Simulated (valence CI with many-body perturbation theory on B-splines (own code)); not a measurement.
## E1 line list for Fl107+

Computed by configuration interaction combined with many-body perturbation theory (CI+MBPT): five valence electrons over a frozen Dirac-Fock core [He], radial functions for each j: 11 s, 11 p, 10 d, 8 f, 5 g, 2 h, with the one-electron correlation potential Σ1, the two-electron term Σ2, the three-electron term Σ3, Breit, model QED; selected CI, second order for the rest, scaled by the run's own slope (own B-spline code, finite nucleus).

No measured spectrum was set against this ion. As an estimate, large intervals hold to a few tenths of a per cent, small ones and those within an open d or f shell to about a per cent. Among the levels kept, up to 5100 cm⁻¹ of a level comes from second order outside the variational space, and about a tenth of that is noise between levels of different J, which matters for small intervals. The start configuration was taken from a lighter ion of the sequence.

Lines 151 to 200 of 600 in falling wavelength, among levels below 2852.4 Ry, chosen from the strongest by gf and those to the six lowest levels. Wavelengths and rates use the calculated energies. Electric multipoles are in the length gauge, E1 and E2 with the static RPA response of the core. Weak lines are less certain than strong ones. Lines between different terms over intervals too small for the method are left out, as are lines whose strength nearly cancels. The highest levels of a list are the least certain.

Levels are named by their leading jj configuration (3d3/2^4 stands for four electrons in 3d with j = 3/2), which in mixed levels can hold well under half, so a name can repeat and another be missing. Letters in brackets count levels of one name in rising energy.

| λ vac (nm) | Upper | Lower | A (s⁻¹) | S (a.u.) with core polarisation | S without |
| --- | --- | --- | --- | --- | --- |
| 1.320 | (2s^2 2p1/2 2p3/2 3d5/2) J=3/2 [b] | (2s^2 2p1/2 2p3/2 3p3/2) J=1/2 [a] | 1.74e+11 | 7.93e-04 | 7.93e-04 |
| 1.316 | (2s^2 2p1/2 2p3/2 3d5/2) J=1/2 | (2s^2 2p1/2 2p3/2 3p3/2) J=3/2 [a] | 4.11e+11 | 9.25e-04 | 9.25e-04 |
| 1.314 | (2s^2 2p1/2 2p3/2 3d5/2) J=1/2 | (2s^2 2p1/2 2p3/2 3p3/2) J=1/2 [a] | 7.52e+11 | 1.69e-03 | 1.69e-03 |
| 1.283 | (2s^2 2p1/2^2 7p1/2) J=1/2 | (2s^2 2p1/2^2 6d3/2) J=3/2 | 2.47e+13 | 5.16e-02 | 5.16e-02 |
| 1.280 | (2s^2 2p1/2^2 7s) J=1/2 | (2s^2 2p1/2^2 6p3/2) J=3/2 | 3.45e+13 | 7.13e-02 | 7.13e-02 |
| 1.225 | (2s 2p1/2^2 2p3/2 3d5/2) J=3/2 [b] | (2s 2p1/2^2 2p3/2 3p3/2) J=1/2 [a] | 1.53e+11 | 5.57e-04 | 5.57e-04 |
| 1.219 | (2s 2p1/2^2 2p3/2 3d5/2) J=5/2 [b] | (2s 2p1/2^2 2p3/2 3p3/2) J=5/2 [a] | 4.52e+10 | 2.42e-04 | 2.42e-04 |
| 1.171 | (2s 2p1/2^2 2p3/2 3d5/2) J=3/2 [b] | (2s 2p1/2^2 2p3/2 3p3/2) J=3/2 [a] | 9.26e+10 | 2.94e-04 | 2.94e-04 |
| 1.103 | (2s^2 2p1/2^2 6g7/2) J=7/2 | (2s 2p1/2^2 2p3/2 3d3/2) J=5/2 [b] | 6.10e+10 | 3.24e-04 | 3.24e-04 |
| 0.8902 | (2s^2 2p1/2^2 7s) J=1/2 | (2s^2 2p1/2^2 6p1/2) J=1/2 | 8.32e+12 | 5.79e-03 | 5.79e-03 |
| 0.8716 | (2s^2 2p1/2^2 7p1/2) J=1/2 | (2s^2 2p1/2^2 6s) J=1/2 | 1.79e+13 | 1.17e-02 | 1.17e-02 |
| 0.7980 | (2s^2 2p1/2^2 4d3/2) J=3/2 | (2s^2 2p1/2^2 4p1/2) J=1/2 | 4.02e+13 | 4.03e-02 | 4.03e-02 |
| 0.7931 | (2s^2 2p1/2^2 4p3/2) J=3/2 | (2s^2 2p1/2^2 4s) J=1/2 | 4.49e+13 | 4.42e-02 | 4.42e-02 |
| 0.7680 | (2s 2p1/2^2 2p3/2 3d5/2) J=7/2 [b] | (2s^2 2p1/2^2 5d5/2) J=5/2 | 1.27e+11 | 2.26e-04 | 2.26e-04 |
| 0.7628 | (2s^2 2p1/2^2 6p1/2) J=1/2 | (2s^2 2p1/2^2 5d3/2) J=3/2 | 5.04e+13 | 2.21e-02 | 2.21e-02 |
| 0.7597 | (2s^2 2p1/2^2 6s) J=1/2 | (2s^2 2p1/2^2 5p3/2) J=3/2 | 7.70e+13 | 3.33e-02 | 3.33e-02 |
| 0.6869 | (2s^2 2p1/2^2 6f7/2) J=7/2 | (2s^2 2p1/2 2p3/2 3d3/2) J=5/2 [b] | 2.97e+11 | 3.80e-04 | 3.80e-04 |
| 0.6556 | (2s^2 2p1/2^2 6p3/2) J=3/2 | (2s^2 2p1/2^2 5d5/2) J=5/2 | 2.08e+13 | 1.16e-02 | 1.16e-02 |
| 0.6545 | (2s^2 2p1/2^2 6d3/2) J=3/2 | (2s^2 2p1/2^2 5f5/2) J=5/2 | 9.87e+12 | 5.46e-03 | 5.46e-03 |
| 0.6473 | (2s^2 2p1/2^2 6d5/2) J=5/2 | (2s^2 2p1/2^2 5f7/2) J=7/2 | 7.07e+12 | 5.68e-03 | 5.68e-03 |
| 0.6455 | (2s^2 2p1/2^2 6f5/2) J=5/2 | (2s^2 2p1/2^2 5g7/2) J=7/2 | 2.19e+12 | 1.75e-03 | 1.75e-03 |
| 0.6454 | (2s^2 2p1/2^2 6f7/2) J=7/2 | (2s^2 2p1/2^2 5g9/2) J=9/2 | 1.86e+12 | 1.98e-03 | 1.98e-03 |
| 0.6375 | (2s^2 2p1/2^2 6h9/2) J=9/2 | (2s^2 2p1/2^2 5g9/2) J=9/2 | 4.88e+12 | 6.24e-03 | 6.24e-03 |
| 0.6324 | (2s^2 2p1/2^2 6h11/2) J=11/2 | (2s^2 2p1/2^2 5g9/2) J=9/2 | 2.24e+14 | 3.35e-01 | 3.35e-01 |
| 0.6316 | (2s^2 2p1/2^2 6g7/2) J=7/2 | (2s^2 2p1/2^2 5f7/2) J=7/2 | 5.39e+12 | 5.36e-03 | 5.36e-03 |
| 0.6244 | (2s^2 2p1/2^2 6h9/2) J=9/2 | (2s^2 2p1/2^2 5g7/2) J=7/2 | 2.23e+14 | 2.68e-01 | 2.68e-01 |
| 0.6243 | (2s^2 2p1/2^2 6d5/2) J=5/2 | (2s^2 2p1/2^2 5f5/2) J=5/2 | 2.78e+11 | 2.01e-04 | 2.01e-04 |
| 0.6241 | (2s^2 2p1/2^2 6g9/2) J=9/2 | (2s^2 2p1/2^2 5f7/2) J=7/2 | 1.50e+14 | 1.80e-01 | 1.80e-01 |
| 0.6189 | (2s^2 2p1/2^2 6f5/2) J=5/2 | (2s^2 2p1/2^2 5d5/2) J=5/2 | 6.80e+12 | 4.77e-03 | 4.77e-03 |
| 0.6102 | (2s^2 2p1/2^2 6g9/2) J=9/2 | (2s^2 2p1/2 2p3/2 3p3/2) J=7/2 | 5.80e+11 | 6.51e-04 | 6.51e-04 |
| 0.6097 | (2s^2 2p1/2^2 6g7/2) J=7/2 | (2s^2 2p1/2^2 5f5/2) J=5/2 | 1.48e+14 | 1.32e-01 | 1.32e-01 |
| 0.6065 | (2s^2 2p1/2^2 6f7/2) J=7/2 | (2s^2 2p1/2^2 5d5/2) J=5/2 | 9.62e+13 | 8.47e-02 | 8.47e-02 |
| 0.6050 | (2s^2 2p1/2^2 6p3/2) J=3/2 | (2s^2 2p1/2^2 5d3/2) J=3/2 | 1.57e+12 | 6.87e-04 | 6.87e-04 |
| 0.5937 | (2s^2 2p1/2^2 6d3/2) J=3/2 | (2s^2 2p1/2^2 5p3/2) J=3/2 | 1.12e+13 | 4.63e-03 | 4.63e-03 |
| 0.5736 | (2s^2 2p1/2^2 6f5/2) J=5/2 | (2s^2 2p1/2^2 5d3/2) J=3/2 | 8.75e+13 | 4.89e-02 | 4.89e-02 |
| 0.5687 | (2s^2 2p1/2^2 6d5/2) J=5/2 | (2s^2 2p1/2^2 5p3/2) J=3/2 | 5.25e+13 | 2.86e-02 | 2.86e-02 |
| 0.5212 | (2s^2 2p1/2^2 6s) J=1/2 | (2s^2 2p1/2^2 5p1/2) J=1/2 | 1.84e+13 | 2.57e-03 | 2.57e-03 |
| 0.5101 | (2s^2 2p1/2^2 6p1/2) J=1/2 | (2s^2 2p1/2^2 5s) J=1/2 | 4.68e+13 | 6.14e-03 | 6.14e-03 |
| 0.4373 | (2s^2 2p1/2^2 6d3/2) J=3/2 | (2s^2 2p1/2^2 5p1/2) J=1/2 | 1.13e+13 | 1.87e-03 | 1.87e-03 |
| 0.4343 | (2s^2 2p1/2^2 6p3/2) J=3/2 | (2s^2 2p1/2^2 5s) J=1/2 | 2.37e+12 | 3.83e-04 | 3.83e-04 |
| 0.4093 | (2s^2 2p1/2^2 7p1/2) J=1/2 | (2s^2 2p1/2^2 5d3/2) J=3/2 | 2.45e+13 | 1.66e-03 | 1.66e-03 |
| 0.4082 | (2s^2 2p1/2^2 5p1/2) J=1/2 | (2s^2 2p1/2^2 4d3/2) J=3/2 | 1.11e+14 | 7.44e-03 | 7.44e-03 |
| 0.4074 | (2s^2 2p1/2^2 7s) J=1/2 | (2s^2 2p1/2^2 5p3/2) J=3/2 | 3.85e+13 | 2.57e-03 | 2.57e-03 |
| 0.4048 | (2s^2 2p1/2^2 5s) J=1/2 | (2s^2 2p1/2^2 4p3/2) J=3/2 | 1.99e+14 | 1.30e-02 | 1.30e-02 |
| 0.3798 | (2s^2 2p1/2 2p3/2 3d3/2) J=5/2 [b] | (2s 2p1/2^2 2p3/2 3s) J=3/2 [b] | 1.22e+12 | 1.98e-04 | 1.98e-04 |
| 0.3627 | (2s^2 2p1/2 2p3/2 3d3/2) J=5/2 [b] | (2s 2p1/2^2 2p3/2 3s) J=3/2 [a] | 8.17e+11 | 1.15e-04 | 1.15e-04 |
| 0.3622 | (2s^2 2p1/2 2p3/2 3d3/2) J=3/2 [b] | (2s 2p1/2^2 2p3/2 3s) J=3/2 [a] | 1.57e+12 | 1.47e-04 | 1.47e-04 |
| 0.3599 | (2s^2 2p1/2 2p3/2 3d3/2) J=1/2 [b] | (2s 2p1/2^2 2p3/2 3s) J=3/2 [a] | 2.34e+12 | 1.07e-04 | 1.07e-04 |
| 0.3570 | (2s^2 2p1/2^2 5d5/2) J=5/2 | (2s^2 2p1/2 2p3/2 3p1/2) J=3/2 [b] | 1.21e+12 | 1.62e-04 | 1.62e-04 |
| 0.3563 | (2s^2 2p1/2^2 5p3/2) J=3/2 | (2s^2 2p1/2^2 4d5/2) J=5/2 | 4.28e+13 | 3.82e-03 | 3.82e-03 |

Time and hardware: a run of the calculation behind this needed 74 s on one thread of Arm Neoverse V1. The host was shared with other jobs.
